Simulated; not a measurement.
Reaction (ligand exchange at the Al–C bond): `C#[C][AlH][CH2]C` + NH₃ → `C#[C][AlH][NH2]` + `CC`

Program: an electronic-structure code. Geometries: PBE0-D4/def2-TZVP. ΔE: electronic, gas phase. CCSD(T)/CBS adds triple-zeta CCSD(T) − MP2 to the extrapolated MP2 energy (def2 sets, frozen cores). This one scheme is used for every species. DFT in def2-TZVPP. One conformer a species, not always the lowest.

Problem. Is it downhill or uphill in electronic energy at CCSD(T)/CBS, and by how much? (Estimate.)

Solution. The calculation gave: Downhill: ΔE = -1.17 eV.

Problem. What do these levels give: PBE-D4, r2SCAN-D4, ωB97M-V, B2PLYP, PBE0, HF/def2-QZVPP? (An estimate is asked.)

Solution. Computed: PBE-D4 -1.10, r2SCAN-D4 -1.19, ωB97M-V -1.16, B2PLYP -1.23, PBE0 -1.15, HF/def2-QZVPP -1.31 eV.

Largest T1 diagnostic among the species: 0.013.

In def2-TZVPP, CCSD(T) changes the Hartree–Fock value by +0.13 eV (the triples alone add +0.02 eV) and MP2 changes it by +0.11 eV. The D4 term adds +0.04 eV with B3LYP and +0.03 eV with PBE0; it sums over pairs of atoms, weighted by their polarisabilities, and B3LYP, whose exchange is more repulsive, gets the larger term.

B3LYP here is the variant with VWN-RPA as its local correlation; programs differ in this.

Wall times of runs on species here (4 to 12 atoms): PBE0-D4/def2-TZVPP single point (4 runs), 0.46 to 3 s each on 2 to 4 threads; CCSD(T)/def2-QZVPP single point (2 runs), 10 s to 4.8 min each on 2 threads. They ran on AMD EPYC 7R13 or Arm Neoverse V1 (where recorded). Some hosts were shared, and the program was a development build.
